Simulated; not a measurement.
All-electron atom: Tb+ in [Kr] 4d10 4f9 5s1.75 5p6 6s1 7s0.25 (fractional occupations, a model configuration).

Method: scalar-relativistic Kohn-Sham, BLYP, spin-polarised, spherical densities, point nucleus; open shells are filled with parallel spins first (spin-orbit coupling, left out, can overturn this in heavy ions); computed with a radial shooting solver on a logarithmic mesh with Libxc functionals.

Energy parts (eV):
part                      energy
total                 -318625.08
kinetic                342980.13
electron-nucleus      -778162.65
Hartree                123541.63
exchange-correlation    -6984.19

Orbitals (lengths in bohr, moments of r in powers of bohr; r(90%) holds 90 % of the orbital's charge):
| orbital | occ. | eigenvalue (eV) | r(90%) |
|---|---|---|---|
| 1s up | 1 | -51876.63 | 0.0389 |
| 1s down | 1 | -51876.59 | 0.0389 |
| 2s up | 1 | -8606.213 | 0.142 |
| 2s down | 1 | -8606.148 | 0.142 |
| 2p up | 3 | -7648.162 | 0.132 |
| 2p down | 3 | -7648.109 | 0.132 |
| 3s up | 1 | -1915.536 | 0.351 |
| 3s down | 1 | -1913.670 | 0.351 |
| 3p up | 3 | -1620.157 | 0.356 |
| 3p down | 3 | -1618.299 | 0.356 |
| 3d up | 5 | -1235.196 | 0.337 |
| 3d down | 5 | -1233.763 | 0.337 |
| 4s up | 1 | -387.5146 | 0.778 |
| 4s down | 1 | -383.2005 | 0.778 |
| 4p up | 3 | -290.2941 | 0.835 |
| 4p down | 3 | -286.0235 | 0.835 |
| 4d up | 5 | -156.9313 | 0.938 |
| 4d down | 5 | -152.7175 | 0.940 |
| 4f up | 7 | -12.9123 | 1.53 |
| 4f down | 2 | -9.2143 | 1.65 |
| 5s up | 1 | -56.9092 | 1.90 |
| 5s down | 0.75 | -54.5105 | 1.92 |
| 5p up | 3 | -33.8420 | 2.28 |
| 5p down | 3 | -32.0083 | 2.32 |
| 6s up | 1 | -10.0601 | 5.19 |
| 6s down | 0 | -9.2785 | 5.29 |
| 7s up | 0.25 | -3.4577 | 11.6 |

The highest occupied level is 7s up at -3.458 eV. The configuration is held as typed, so some empty levels lie below it. Spin moment in Bohr magnetons: 6.5.

Timing: the run behind this needed 0.42 s (wall time) on one thread of Arm Neoverse N1. The host was shared with other jobs.
